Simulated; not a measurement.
Sb4+, 47 electrons, occupied as [Kr] 4d9.75 5s1 6s0.25 (fractional occupations, a model configuration). Calculated with a radial shooting solver on a logarithmic mesh with Libxc functionals: Dirac Kohn-Sham, LDA (Slater exchange, Perdew-Wang correlation), spin-unpolarised, spherical densities, finite nucleus; open shells fill j = l - 1/2 first; Fermi nuclear charge, rms radius 4.6802 fm.

Radial electron density D(r) = 4 pi r^2 rho(r):

```
   r/bohr * D(r) (the largest magnitude, 84.5, reaches the edge; | marks zero)
 0.004389 |           *
 0.005069 |              *
 0.005901 |                 *
 0.006815 |                     *
 0.007934 |                        *
 0.009236 |                             *
  0.01067 |                                 *
  0.01242 |                                    *
  0.01446 |                                       *
   0.0167 |                                          *
  0.01944 |                                          *
  0.02263 |                                          *
  0.02613 |                                         *
  0.03042 |                                       *
  0.03541 |                                     *
   0.0409 |                                     *
  0.04761 |                                      *
  0.05543 |                                          *
  0.06402 |                                               *
  0.07452 |                                                    *
  0.08676 |                                                      *
   0.1002 |                                                     *
   0.1166 |                                                *
   0.1347 |                                          *
   0.1568 |                                      *
   0.1826 |                                      *
   0.2108 |                                         *
   0.2455 |                                            *
   0.2858 |                                           *
     0.33 |                                    *
   0.3842 |                          *
   0.4473 |                 *
   0.5165 |             *
   0.6013 |              *
      0.7 |               *
   0.8085 |               *
   0.9412 |             *
    1.096 |         *
    1.265 |     *
    1.473 |   *
    1.715 | *
    1.981 |*
    2.306 *
    2.663 *
      3.1 *
    3.609 *
    4.168 *
    4.852 *
    5.648 *
    6.523 *
    7.594 *
    8.841 *
```

D(r) has 4 maxima, at r = 0.0201, 0.0882, 0.255, 0.752 bohr, and minima at 0.0393, 0.169, 0.551 bohr, inside which lie 2.03, 11.21, 29.02 electrons.

The run behind this needed 0.11 s on one thread (processor not recorded).
